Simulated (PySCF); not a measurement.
Atom-mapped SMILES (the numbers label the heavy atoms): `[CH2:1]=[C:2]([O:3][CH2:4][CH3:5])[C:6]([NH2:7])=[O:8]` (H(Xn): hydrogen on atom n). Ha(C1) is cis to O3; Ha(N7) is cis to the C=O or C=S heteroatom; Hb(C1) is trans to O3; Hb(N7) is trans to the C=O or C=S heteroatom.

PySCF calculation with geometry: GFN2-xTB and GIAO PBE0/pcSseg-1 shieldings; gas phase, one computed conformer, relativity neglected, fast rotation and ring inversion assumed for equivalent nuclei.

References, each an isolated molecule treated in the same way: TMS for 13C (σref 186.93), 1H (σref 31.72); H2O for 17O (σref 336.08); 15N (σref 267.73) against NH3.

```csv
atoms,nucleus,count,Hirshfeld charge,δ (ppm)
H(C4),1H,2,0.04,3.81
C5,13C,1,-0.12,17.4
O8,17O,1,-0.29,?
N7,15N,1,-0.18,?
Ha(N7),1H,1,0.14,4.54
C6,13C,1,0.16,162.9
Ha(C1),1H,1,0.05,4.46
Hb(N7),1H,1,0.12,6.17
H(C5),1H,3,0.05,1.47
O3,17O,1,-0.09,130.7
C2,13C,1,0.06,161.1
Hb(C1),1H,1,0.05,5.80
C1,13C,1,-0.13,?
C4,13C,1,0.02,?
```

**Question.** Complete the table.

**Answer.** 
- C1: 95.7 ppm, β carbon of a C=C–C=O unit
- C4: 66.2 ppm, sp3 CH2 bonded to O; pulled downfield by the heteroatom
- O8: 381.8 ppm, amide-type carbonyl oxygen
- N7: 107.6 ppm, amide-type nitrogen

OH/NH shifts are gas-phase values; hydrogen bonding in solution moves them, usually downfield. Rotation about the amide-type C–N bond is slow at room temperature, so the two groups on nitrogen are listed apart. Shifts are as computed. Against solution values, carbons near 30 ppm lie about +3 ppm off and those near 130 ppm about +5 ppm. Of 1211 compounds with measured shifts, 218 miss one by over three times the rms of a fit or turn the order of signals round; such compounds aren't used in these exercises. Hydrogen bonding in solution shields acid and N–H amide carbonyl oxygens by tens of ppm. The C=O carbon of an acid or of an amide with N–H lies up to 10 ppm further downfield in solution, through hydrogen bonding that the calculation lacks. Unscaled 17O shifts of doubly bonded oxygen tend to come out too high, by tens of ppm or more. Experimental scales use liquid or dissolved standards, which lie at an offset from isolated NH3 (liquid NH3: subtract about 20 ppm) and H2O (liquid H2O: subtract about 36 ppm).

The PBE0/pcSseg-1 NMR shielding run behind this (17 atoms in its input) needed 25 s of wall time on one thread of Arm Neoverse V2, with a peak memory of 0.82 GiB. The host was shared, so the time is rough.
